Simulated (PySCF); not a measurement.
H$_{4}$Al$_{2}$Br$_{2}$O$_{4}$, singlet, geometry from GFN2-xTB (such geometries of metal compounds can be far from the true shape). Base run: DF-HF/3-21G in PySCF.

The PySCF input:
```python
from pyscf import gto, scf

mol = gto.Mole()
mol.atom = '''
    Al    1.54394372   -0.03427294   -0.01592846
    Al   -1.54387121    0.03434458    0.02174116
    Br    0.04095161    1.85805360   -0.02771576
    O     2.20325404   -0.02996790    1.48059210
    H     2.62678664   -0.02870655    2.32255246
    O     2.18066230   -0.06729671   -1.52177777
    H     2.58767672   -0.08698611   -2.37161633
    Br   -0.04105901   -1.85815971    0.01910545
    O    -2.16565348    0.06711810    1.53389034
    H    -2.56805634    0.08673342    2.38592666
    O    -2.21795618    0.03044952   -1.46811707
    H    -2.64604411    0.02931780   -2.30776785
'''
mol.basis = '3-21g'
mol.verbose = 4
mol.symmetry = True
mol.build()

mf = scf.RHF(mol)
mf = mf.density_fit(auxbasis='def2-universal-jkfit')
mf.kernel()
mf.analyze()
```

Each row names what was changed in the base input (with any setting that the change needs).

```json
[
 {"change": "base", "ΔE vs base (eV)": "0.00", "point group used": "C2v", "SCF cycles": "9"},
 {"change": "irrep_nelec = A1:48 A2:16 B1:32 B2:36", "ΔE vs base (eV)": "23.31", "point group used": "C2v", "SCF cycles": "13"},
 {"change": "symmetry_subgroup = C2", "ΔE vs base (eV)": "0.00", "point group used": "C2", "SCF cycles": "9"},
 {"change": "symmetry_subgroup = Cs", "ΔE vs base (eV)": "0.00", "point group used": "Cs", "SCF cycles": "9"},
 {"change": "symmetry = off", "ΔE vs base (eV)": "0.00", "point group used": "C1", "SCF cycles": "9"},
 {"change": "irrep_nelec = A1:50 A2:18 B1:30 B2:34", "ΔE vs base (eV)": "29.36", "point group used": "C2v", "SCF cycles": "16"},
 {"change": "irrep_nelec = A1:48 A2:18 B1:32 B2:34", "ΔE vs base (eV)": "29.20", "point group used": "C2v", "SCF cycles": "12"},
 {"change": "irrep_nelec = A1:52 A2:14 B1:32 B2:34", "ΔE vs base (eV)": "21.35", "point group used": "C2v", "SCF cycles": "12"}
]
```
